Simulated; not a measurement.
Reactions of `[SiH3]O[SiH](Cl)O[SiH3]`.

Gas-phase electronic energies from the program, PBE0-D4/def2-TZVP geometries. CCSD(T)/CBS adds triple-zeta CCSD(T) − MP2 to the extrapolated MP2 energy (def2 sets, frozen cores). This one scheme is used for every species, atoms too. Functionals use def2-TZVPP. Open shells (•) are unrestricted, without spin–orbit coupling. Spin–orbit coupling would lower the free atoms: a little for Cl, O, Si. For Br outer-core shells are correlated without core-valence functions, so the limit isn't a true one: a few kJ/mol of doubt a bond, and 10 to 20 or more in all where bonds break to atoms. Scalar relativity is left out up to krypton. One conformer a species, not always the lowest.

```csv
reaction,PBE0-D4 (kcal/mol),CCSD(T)/CBS(def2) (kcal/mol)
`[SiH3]O[SiH](Cl)O[SiH3]` → Cl• + 7 H• + 2 O• + 3 Si•,1076.6,1102.5
`[SiH3]O[SiH](Cl)O[SiH3]` + `C=O` → `O=C[SiH](Cl)O[SiH3]` + `O[SiH3]`,33.9,36.0
`[SiH3]O[SiH](Cl)O[SiH3]` + NH₃ → `N[SiH](Cl)O[SiH3]` + `O[SiH3]`,15.0,16.2
`[SiH3]O[SiH](Cl)O[SiH3]` + BH₃ → `B[SiH](Cl)O[SiH3]` + `O[SiH3]`,34.1,37.6
`[SiH3]O[SiH](Cl)O[SiH3]` + CH₃OH → `CO[SiH](Cl)O[SiH3]` + `O[SiH3]`,4.3,4.4
`[SiH3]O[SiH](Cl)O[SiH3]` + HBr → `[SiH3]O[SiH](Br)O[SiH3]` + HCl,1.2,0.8
`[SiH3]O[SiH](Cl)O[SiH3]` + `BBCl` → `B[SiH](Cl)O[SiH3]` + `[SiH3]OBCl`,0.3,1.5
`[SiH3]O[SiH](Cl)O[SiH3]` → HCl + `[SiH3]O[Si]O[SiH3]`,63.8,62.8
`[SiH3]O[SiH](Cl)O[SiH3]` + `FC[SiH2]S` → `[SiH3]O[SiH](S)Cl` + `FC[SiH2]O[SiH3]`,5.5,5.4
`[SiH3]O[SiH](Cl)O[SiH3]` + H₂ → `[SiH3]O[SiH2]O[SiH3]` + HCl,23.2,23.3
```

Largest T1 diagnostic: 0.015, for `C=O`.

Wall-clock times of runs on species here (2 to 13 atoms): PBE0-D4/def2-TZVPP single point (21 runs), 0.05 to 11 s each on 2 to 4 threads, plus one NVIDIA H100 GPU for 4 of the runs; PBE0-D4/def2-TZVP vibrational analysis (16 runs), 0.15 s to 4.2 min each on 2 to 4 threads, plus one NVIDIA H100 GPU for one of the runs. They ran on various AMD EPYC, Arm Neoverse and Intel Xeon processors (where recorded). Some hosts and some GPUs were shared, and the program was a development build.
